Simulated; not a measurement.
Task: Excited configurations of Cf3+: one electron is placed in a higher orbital outside [Rn] 5f8. The ground configuration is [Rn] 5f9. Method: Dirac Kohn-Sham, LDA (Slater exchange, Perdew-Wang correlation), spin-unpolarised, spherical densities, finite nucleus; open shells fill j = l - 1/2 first; Fermi nuclear charge, rms radius 5.84 fm (estimated from 0.836 A^(1/3) + 0.57 fm); computed with a radial shooting solver on a logarithmic mesh with Libxc functionals. Excitation = E - E(ground); binding = E(ion) - E, where the ion is the core of charge +4; n* = 4/sqrt(2 binding) in atomic units, and the quantum defect is n - n*.

| outer orbital | excitation (eV) | binding (eV) | n* | quantum defect | eigenvalue (eV) | <r> (bohr) |
|---|---|---|---|---|---|---|
| 6d3/2 | 8.936 | 30.734 | 2.661 | 3.339 | -25.790 | 2.224 |
| 6f5/2 | 25.736 | 13.934 | 3.953 | 2.047 | -11.716 | 4.359 |
| 7s1/2 | 9.852 | 29.819 | 2.702 | 4.298 | -26.215 | 2.908 |
| 7p1/2 | 15.393 | 24.277 | 2.994 | 4.006 | -21.219 | 3.313 |
| 7d3/2 | 24.568 | 15.103 | 3.797 | 3.203 | -13.216 | 4.885 |

Estimate the row for 7f5/2.

Result: excitation (eV) 30.570; binding (eV) 9.101; n* 4.891; quantum defect 2.109; eigenvalue (eV) -7.920; <r> (bohr) 7.654. The Delta-SCF ionisation energy is 39.671 eV (NIST Atomic Spectra Database: 37.7 eV, semi-empirical). Self-interaction in the functional shifts the binding energies and quantum defects, so they are the method's values and not measured ones. Spin polarisation and multiplet splitting are left out, so open shells lie too high by an amount that depends on their filling.

Beside tabulated values, note that spin-unpolarised runs miss the spin-polarisation part of the exchange energy of open shells.

Timing: 8 timed runs behind this took 0.25 to 0.3 s of wall time each (median 0.28 s), on one thread (processor not recorded).
